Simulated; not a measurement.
Values are calculated unless marked as measured or tabulated.
Species: neutral tellurium. Configuration: [Kr] 4d10 5s2 5p4.

Level of theory: scalar-relativistic Kohn-Sham, SCAN, spin-polarised, spherical densities, finite nucleus; open shells are filled with parallel spins first (spin-orbit coupling, left out, can overturn this in heavy ions); meta-GGA in the generalised Kohn-Sham scheme; Fermi nuclear charge, rms radius 4.7423 fm (a radial shooting solver on a logarithmic mesh with Libxc functionals).

Energy parts (hartree):
part                        energy
total                  -6795.65603
kinetic                 7120.08011
electron-nucleus      -16437.74178
Hartree                 2698.61461
exchange-correlation    -176.60897

Orbitals (lengths in bohr, moments of r in powers of bohr; <r^-3> diverges for s and p1/2):
| orbital | occ. | eigenvalue (hartree) | <r^-3> |
|---|---|---|---|
| 1s up | 1 | -1164.361 | - |
| 1s down | 1 | -1164.359 | - |
| 2s up | 1 | -179.1930 | - |
| 2s down | 1 | -179.1922 | - |
| 2p up | 3 | -160.7214 | 5396 |
| 2p down | 3 | -160.7196 | 5396 |
| 3s up | 1 | -35.92261 | - |
| 3s down | 1 | -35.92114 | - |
| 3p up | 3 | -29.86704 | 1024 |
| 3p down | 3 | -29.86499 | 1024 |
| 3d up | 5 | -20.74467 | 140.5 |
| 3d down | 5 | -20.74240 | 140.5 |
| 4s up | 1 | -6.20027 | - |
| 4s down | 1 | -6.19568 | - |
| 4p up | 3 | -4.31433 | 192.1 |
| 4p down | 3 | -4.31022 | 191.8 |
| 4d up | 5 | -1.56444 | 19.44 |
| 4d down | 5 | -1.55688 | 19.52 |
| 5s up | 1 | -0.60183 | - |
| 5s down | 1 | -0.53599 | - |
| 5p up | 3 | -0.25109 | 15.97 |
| 5p down | 1 | -0.18921 | 15.42 |

The highest occupied level is 5p down at -5.149 eV. Summed over all electrons, <r^2> = 61.48 bohr^2, which gives a Langevin (diamagnetic) susceptibility term of -48.7 x 10^-6 cm^3/mol. The spin density at the nucleus is -1.923 e/bohr^3 (1s -0.168, 2s 0.086, 3s 0.243, 4s 0.869, 5s -2.953). The density falls to 0.001 e/bohr^3 at r = 4.60 bohr. For comparison, the ionisation energy in NIST's Atomic Spectra Database is 9.010 eV (measured). In exact Kohn-Sham theory the highest level is minus the ionisation energy, but local and semilocal functionals leave it too shallow, through self-interaction and a potential that decays too fast; potentials with the right tail come closer. The electron density at the nucleus is 2.349e+05 e/bohr^3 (large components only). Spin moment in Bohr magnetons: 2.

Run time: the calculation behind this needed 0.5 s (wall time) on one thread (processor not recorded).
